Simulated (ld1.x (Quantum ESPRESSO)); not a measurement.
**Pseudopotential generation for gallium: PAW, LDA (PZ), fully relativistic.**

Input for ld1.x (Quantum ESPRESSO) 7.5:

```
&input
   title='Ga', zed=31., rel=2, dft='PZ', iswitch=3,
   config='[Ar] 3d10 4s2 4p1 4d-2', rel_dist='average',
   nld=5, rlderiv=2.40, eminld=-3.0, emaxld=5.0, deld=0.02
 /
 &inputp
   pseudotype=3, lpaw=.true., tm=.true., lloc=-1, rcloc=1.05,
   nlcc=.true., new_core_ps=.true., rcore=1.40,
   which_augfun='GAUSS', rmatch_augfun=0.85,
   file_pseudopw='Ga.UPF', file_wfcaegen='ae.wfc', file_wfcncgen='nc.wfc', file_beta='beta', file_chi='chi', file_wfcusgen='us.wfc'
 /
6
4S  1  0   2.00   0.00  1.05  1.35  0.0
4S  1  0   0.00  -0.25  1.05  1.35  0.0
4P  2  1   1.00   0.00  1.95  2.20  0.0
4P  2  1   0.00   2.15  1.95  2.20  0.0
4D  3  2  -2.00  -0.20  1.50  1.65  0.0
4D  3  2  -2.00   0.15  1.50  1.65  0.0
 &test
   configts(1)='4s2 4p1'
 /
```

Command:

```bash
ld1.x < Ga.in > Ga.out
```

Resulting log (shortened: banner, matrices, multipoles, cross overlaps and the repeated all-electron block are left out):

```
[... start of the log left out ...]
     Speed at rcutus      0.543 a.u.,  v/c =  0.003963,  (v/c)^2 =  0.00001571
      Wfc-us  4S rcutus= 1.338  Estimated cut-off energy=    65.65 Ry
      Wfc-us  4S rcutus= 1.338  Estimated cut-off energy=    66.05 Ry
      Wfc-us  4P rcutus= 2.206  Estimated cut-off energy=    15.13 Ry
      Wfc-us  4P rcutus= 2.206  Estimated cut-off energy=    15.08 Ry
      Wfc-us  4P rcutus= 2.206  Estimated cut-off energy=    21.50 Ry
      Wfc-us  4P rcutus= 2.206  Estimated cut-off energy=    21.17 Ry
      Wfc-us  4D rcutus= 1.634  Estimated cut-off energy=    78.66 Ry
      Wfc-us  4D rcutus= 1.634  Estimated cut-off energy=    78.41 Ry
      Wfc-us  4D rcutus= 1.634  Estimated cut-off energy=    79.96 Ry
      Wfc-us  4D rcutus= 1.634  Estimated cut-off energy=    79.81 Ry

     Required augmentation: GAUSS   radius:    0.850000
     Message from routine us2paw:
     GAUSS augmentation functions are ususally harder than BESSEL; use BESSEL instead unless you have discontinuity in local potential

     Estimated PAW energy = -147.638059 Ryd

     ------------------- End of pseudopotential generation -------------------

     Computing logarithmic derivative in   2.39236

       Warning: n=1, l=0 expected 0 nodes, found 1
       Setting wfc to zero for this iteration
       (This warning will only be printed once per wavefunction)

       Zero norm: self consistency problem; state:  1 (l=  0, j=0.5)

 %%%%%%%%%%%%%%%%%%%%%%%%%%%%%%%%%%%%%%%%%%%%%%%%%%%%%%%%%%%%%%%%%%%%%%%%%%%%%%
     Error in routine new_paw_hamiltonian (1):
     negative rho
 %%%%%%%%%%%%%%%%%%%%%%%%%%%%%%%%%%%%%%%%%%%%%%%%%%%%%%%%%%%%%%%%%%%%%%%%%%%%%%

     stopping ...
```

The run stopped because the pseudo-density turned negative during the self-consistent test, most likely because a state had been found with a wrong node count and its wave set to zero before.

The run took about 2.5 s on one core of a shared server CPU.
